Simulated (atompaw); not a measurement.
# selenium (Se) PAW (atompaw): all-electron and pseudo phase curves

- Element: Se (Z = 34)
- Generator: atompaw 4.2.0.5
- Type: PAW
- Functional: PBE
- Relativity: scalar-relativistic
- Frozen core: [Ar] 3d10
- Valence charge: 6
- Reference configuration: 4s2 4p3.5 (charge +0.5)
- Partial waves: 4s (bound): rc 1.65 bohr; 4s channel at -1.3 Ry: rc 1.65 bohr; 4p (bound): rc 1.45 bohr; 4p channel at 1.25 Ry: rc 1.65 bohr; 4d channel at 0.4 Ry: rc 1.65 bohr; 4d channel at 1.7 Ry: rc 1.65 bohr
- Local potential: ultrasoft scheme with l = 3 at 0 Ry, radius 1.35 bohr
- Core correction: smooth core density matched at 1.00 bohr
- Augmentation charge: sinc compensation charge, radius 1.35 bohr; PAW radius 1.65 bohr; waves and projectors: custom polynom2 7 10 vanderbiltortho

The phase is arctan(r·u′/u) with u = r·R(r), unwrapped; energies in Ry, scanned from -4 to 5 Ry. A pole is an energy at which the radial function vanishes at the test radius. The pseudo phase is shifted by a multiple of π to meet the all-electron one at the reference energy, and phase errors are pseudo minus all-electron; the curves can meet again beyond the range given. Levels narrower than the energy grid can be missing from the lists of poles.

For each channel, where are the poles, and over which energies does the pseudopotential scatter like the atom?

```json
{"channel": "s", "radius (bohr)": "1.66", "reference energy (Ry)": "-1.61", "poles, all-electron": "3.16", "poles, pseudo": "3.16", "unbroken range about the reference energy with phases within 0.05 rad": "the whole range", "phase error 1 Ry above the reference energy (rad)": "+0.000"}
{"channel": "p", "radius (bohr)": "1.66", "reference energy (Ry)": "-0.79", "poles, all-electron": "none", "poles, pseudo": "none", "unbroken range about the reference energy with phases within 0.05 rad": "the whole range", "phase error 1 Ry above the reference energy (rad)": "-0.000"}
{"channel": "d", "radius (bohr)": "1.66", "reference energy (Ry)": "0.40", "poles, all-electron": "none", "poles, pseudo": "0.02", "unbroken range about the reference energy with phases within 0.05 rad": "above 0.0", "phase error 1 Ry above the reference energy (rad)": "+0.000"}
```

Note: ghost state, extra bound levels that the all-electron valence spectrum of the same l lacks: s at -7054.6 eV. A true bound ghost makes a file unfit for plane-wave use.

Phases in the s channel:

```
E (Ry)  all-electron  pseudo
 -4.00         1.020   1.020
 -3.52         0.917   0.916
 -3.04         0.757   0.757
 -2.56         0.499   0.499
 -2.08         0.092   0.092
 -1.60        -0.405  -0.405
 -1.12        -0.805  -0.805
 -0.64        -1.057  -1.057
 -0.16        -1.214  -1.214
  0.32        -1.317  -1.317
  0.80        -1.389  -1.389
  1.28        -1.443  -1.443
  1.76        -1.485  -1.485
  2.24        -1.519  -1.519
  2.72        -1.548  -1.548
  3.20        -1.573  -1.573
  3.68        -1.595  -1.595
  4.16        -1.615  -1.616
  4.64        -1.635  -1.636
```

The atompaw run behind this took 3.2 s (wall time) on one thread (processor not recorded).
